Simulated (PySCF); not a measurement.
C₅H₈Si.
Atom-mapped SMILES: `[CH3:1][SiH:2]1[CH:3]=[CH:4][CH:5]=[CH:6]1` (hydrogens: H7, H8, H9 on C1; H10 on Si2; H11 on C3; H12 on C4; H13 on C5; H14 on C6)

The closed-shell ground state was solved at several levels (PySCF, density fitting, gas phase, non-relativistic). Isolated species at its PBE0-D3(BJ)/def2-SVP geometry, gas phase.

```csv
level,basis functions,total energy (Eh),HOMO (eV),LUMO (eV),gap (eV),dipole (D)
PBE0/pcSseg-1,149,-484.4142,-6.69,-1.46,5.23,0.60
wB97X-D/pcSseg-2,335,-484.8277,-8.47,0.27,8.74,0.59
```

Question: What might CAM-B3LYP/def2-SVPD (188 basis functions) give for the same quantities?

Answer: Total energy -484.4722 Eh, HOMO -7.93 eV, LUMO -0.35 eV, gap 7.58 eV, dipole 0.56 D.

Question: Over all these levels, which gives the widest orbital gap and which the narrowest?

Answer: wB97X-D/pcSseg-2 (range-separated hybrid) has the widest, 8.74 eV, and PBE0/pcSseg-1 (global hybrid, 25 % exact exchange) the narrowest, 5.23 eV. Functional and basis both differ between the two, so the spread mixes both effects.

Question: How far do the dipole and the HOMO energy spread over the levels?

Answer: The dipole runs from 0.56 to 0.60 D (mean 0.58 D) and the HOMO from -8.47 to -6.69 eV.

The pairwise dispersion term of wB97X-D wasn't added to the energies; at a given geometry it leaves orbitals and properties as they are.

Wall time of the runs with 14 atoms in the input: PBE0/pcSseg-1 NMR shielding, 20 s; wB97X-D/pcSseg-2 NMR shielding, 81 s; TDDFT CAM-B3LYP/def2-SVPD, 81 s. They ran on one thread of Arm Neoverse V1. Each time covers all that its run computed. The hosts were shared with other jobs.
